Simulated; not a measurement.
Correlation energies from several functionals, in hartree. Species: C3+ [He] 2s1; Au [Xe] 4f14 5d10 6s1; Fr [Rn] 7s1; Hg [Hg]. Calculated with a radial shooting solver on a logarithmic mesh with Libxc functionals: non-relativistic Kohn-Sham, exchange-only B88, spin-polarised, spherical densities, point nucleus. Every spin shell is full or empty, so the densities are truly spherical. Functionals are evaluated on that one density, not self-consistently.

[
 {"functional": "PW92", "C3+": "-0.20311", "Au": "-8.2017", "Fr": "-9.0757", "Hg": "-8.3194"},
 {"functional": "VWN5", "C3+": "-0.20410", "Au": "-8.2353", "Fr": "-9.1116", "Hg": "-8.3531"},
 {"functional": "PZ", "C3+": "-0.20229", "Au": "-8.2077", "Fr": "-9.0863", "Hg": "-8.3263"},
 {"functional": "Wigner", "C3+": "-0.11265", "Au": "-4.2574", "Fr": "-4.6652", "Hg": "-4.3251"},
 {"functional": "Chachiyo", "C3+": "-0.19951", "Au": "-8.1108", "Fr": "-8.9792", "Hg": "-8.2278"},
 {"functional": "PBEsol", "C3+": "-0.072659", "Au": "-5.4064", "Fr": "-6.0015", "Hg": "-5.4849"},
 {"functional": "LYP", "C3+": "-0.071269", "Au": "-4.2820", "Fr": "-4.7023", "Hg": "-4.3428"},
 {"functional": "P86", "C3+": "-0.061332", "Au": "-5.4263", "Fr": "-6.0344", "Hg": "-5.5075"},
 {"functional": "PW91", "C3+": "-0.067556", "Au": "-5.1797", "Fr": "-5.7534", "Hg": "-5.2546"},
 {"functional": "OP (B88)", "C3+": "-0.075874", "Au": "-4.1959", "Fr": "-4.6116", "Hg": "-4.2537"},
 {"functional": "TPSS", "C3+": "-0.054500", "Au": "-4.8265", "Fr": "-5.3620", "Hg": "-4.8981"},
 {"functional": "revTPSS", "C3+": "-0.057134", "Au": "-4.8680", "Fr": "-5.4076", "Hg": "-4.9411"},
 {"functional": "SCAN", "C3+": "-0.054658", "Au": "-4.8724", "Fr": "-5.3963", "Hg": "-4.9425"},
 {"functional": "r2SCAN", "C3+": "-0.054750", "Au": "-4.8863", "Fr": "-5.4168", "Hg": "-4.9582"}
]

Cost: 4 timed runs behind this took 0.07 to 0.31 s of wall time each, on one thread (processor not recorded).
